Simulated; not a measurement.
Species: N2+. Configuration: [He] 2s2 2p1. Calculated with a radial shooting solver on a logarithmic mesh with Libxc functionals: scalar-relativistic Kohn-Sham, MS2 meta-GGA, spin-polarised, spherical densities, finite nucleus; open shells are filled with parallel spins first; meta-GGA in the generalised Kohn-Sham scheme; Fermi nuclear charge, rms radius 2.5582 fm.

Radial electron density D(r) = 4 pi r^2 rho(r):

r (bohr),D(r) (e/bohr),spin D(r)
0.01321,0.3850,-0.00000321
0.01465,0.4644,-0.00000246
0.01613,0.5511,-0.00000102
0.0179,0.6617,0.00000186
0.01986,0.7925,0.00000685
0.02186,0.9335,0.0000143
0.02426,1.111,0.0000272
0.02691,1.318,0.0000473
0.02963,1.537,0.0000756
0.03287,1.808,0.000122
0.03648,2.116,0.000191
0.04015,2.436,0.000286
0.04455,2.820,0.000436
0.04943,3.243,0.000658
0.05441,3.665,0.000953
0.06038,4.153,0.00141
0.067,4.663,0.00207
0.07375,5.144,0.00293
0.08183,5.662,0.00425
0.0908,6.157,0.00611
0.09995,6.575,0.00848
0.1109,6.961,0.0120
0.1231,7.251,0.0169
0.1355,7.412,0.0229
0.1503,7.450,0.0317
0.1668,7.328,0.0433
0.1836,7.069,0.0573
0.2037,6.634,0.0768
0.226,6.057,0.102
0.2488,5.428,0.130
0.2761,4.684,0.167
0.3063,3.930,0.212
0.3372,3.279,0.262
0.3741,2.676,0.326
0.4151,2.223,0.399
0.457,1.959,0.472
0.5071,1.846,0.556
0.5626,1.892,0.641
0.6193,2.041,0.714
0.6872,2.262,0.782
0.7625,2.485,0.830
0.8394,2.637,0.850
0.9314,2.700,0.841
1.033,2.628,0.797
1.138,2.441,0.728
1.262,2.128,0.628
1.401,1.740,0.513
1.542,1.361,0.403
1.711,0.9718,0.291
1.898,0.6424,0.196
2.089,0.4078,0.128
2.318,0.2292,0.0750
2.572,0.1172,0.0405
2.832,0.05756,0.0211
3.142,0.02392,0.00945
3.486,0.008792,0.00377
3.838,0.003103,0.00145
4.258,0.0008744,0.000447

D(r) has 2 maxima, at r = 0.147, 0.931 bohr, and minima at 0.515 bohr, inside which lie 2.12 electrons.

The run behind this took 0.1 s on one thread (processor not recorded).
